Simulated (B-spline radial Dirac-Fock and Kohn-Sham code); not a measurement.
**Auger parameter of mendelevium: the K level and its strongest K-LL line**

Calculated with a radial finite-basis atomic code, using ΔSCF Dirac-Fock with Breit, self-energy and vacuum polarisation, finite nucleus, configuration average. The modified Auger parameter α′ is the binding energy plus the kinetic energy of the Auger electron; it does not depend on the energy zero. For free ions it tends to fall with charge, since less charge screens the final holes.

```csv
species,configuration,binding 1s (eV),Auger line,kinetic (eV),α′ (eV)
Md,[Rn] 5f13 7s2,145525.7,L1L2 J=1,89297.4,234823.1
Md⁺,[Rn] 5f13 7s1,145533.1,L1L2 J=1,89288.7,234821.9
Md⁺,[Rn] 5f14,145525.8,L1L2 J=1,89298.0,234823.9
Md⁺,[Rn] 5f12 7s2,145541.1,L1L2 J=1,89278.8,234820.0
Md²⁺,[Rn] 5f13,145541.7,L1L2 J=1,89279.3,234820.9
Md²⁺ (Watson 1.6 Å),[Rn] 5f13,145523.9,L1L2 J=1,89297.2,234821.1
Md²⁺ (Watson 3 Å),[Rn] 5f13,145532.1,L1L2 J=1,89288.9,234820.9
Md³⁺,[Rn] 5f12,145559.4,L1L2 J=1,89258.8,234818.2
Md³⁺,[Rn] 5f11 7p1,145569.9,L1L2 J=1,89246.5,234816.4
Md³⁺ (Watson 2.4 Å),[Rn] 5f12,145541.4,L1L2 J=1,89276.8,234818.2
Md⁴⁺,[Rn] 5f11,145578.8,L1L2 J=1,89236.8,234815.6
Md⁵⁺,[Rn] 5f10,145599.6,L1L2 J=1,89213.5,234813.0
Md⁶⁺,[Rn] 5f9,145621.7,L1L2 J=1,89188.8,234810.5
Md⁷⁺,[Rn] 5f8,145645.1,L1L2 J=1,89162.8,234807.9
```

Run times: 4 of the runs behind this took 49 s to 1.7 min of wall time each, on one thread of various AMD EPYC, Arm Neoverse and Intel Xeon processors. The hosts were shared with other jobs, which can slow a run.
